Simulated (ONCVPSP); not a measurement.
PBE ONCV dataset for Pa (Z = 91), fully relativistic all-electron reference.

```json
{
 "Element": "protactinium (Pa)",
 "Generator": "ONCVPSP 4.0.1",
 "Type": "optimised norm-conserving Vanderbilt (ONCV)",
 "Functional": "PBE",
 "Relativity": "fully relativistic",
 "Frozen core": "[Xe] 4f14 5d10",
 "Valence charge": "13",
 "Reference configuration": "5f1.5 6s2 6p6 6d1.5 7s2",
 "Partial waves": "6s+7s: rc 2.85 bohr, ncon 4, nbas 8, qcut 3.7 1/bohr, 2 projectors; 6p: rc 2.65 bohr, ncon 4, nbas 8, qcut 6.1 1/bohr, 3 projectors, debl 3.7 Ha; 6d: rc 3.05 bohr, ncon 5, nbas 8, qcut 3.3 1/bohr, 3 projectors, debl 0.4 Ha; 5f: rc 1.30 bohr, ncon 4, nbas 8, qcut 8.7 1/bohr, 1 projector",
 "Local potential": "polynomial inside 0.80 bohr (lpopt 4, dvloc0 -1 Ha)",
 "Core correction": "polynomial model core, fcfact 0.5"
}
```

Open shells are filled in proportion to 2j + 1.

Problem. Estimate the cutoffs (Ha) at which the residual kinetic energy of the hardest occupied pseudo-wave falls to 1 and 0.1 mHa per electron.

Solution. 94 Ha and 156 Ha.

Problem. What does a ghost test show?

Solution. Ghosts flagged at negative energy: s at -340.7 eV, p3/2 at -90.5 eV, d5/2 at -48.0 eV, d3/2 at -34.2 eV, p1/2 at -24.6 eV; GHOST(+) flagged for s at 31.9 eV. A true bound ghost makes a file unfit for plane-wave use.

Problem. Which valence shell sets the plane-wave cutoff?

Solution. 5f: 94 Ha for 1 mHa per electron, against 10 Ha for 6p.

Problem. Tests: 5f2 6s2 6p6 6d1 7s2; 5f2 6s2 6p6 6d1 7s1; 5f2 6s2 6p6 6d1 7s0; 5f2 6s2 6p6 6d2 7s0. Which has the largest error in its energy relative to the reference configuration, and how large is it?

Solution. 5f2 6s2 6p6 6d2 7s0, with +14 meV (all-electron minus pseudo) on +7.83 eV.

The ONCVPSP run behind this took 8.8 s of wall time on one thread (processor not recorded).
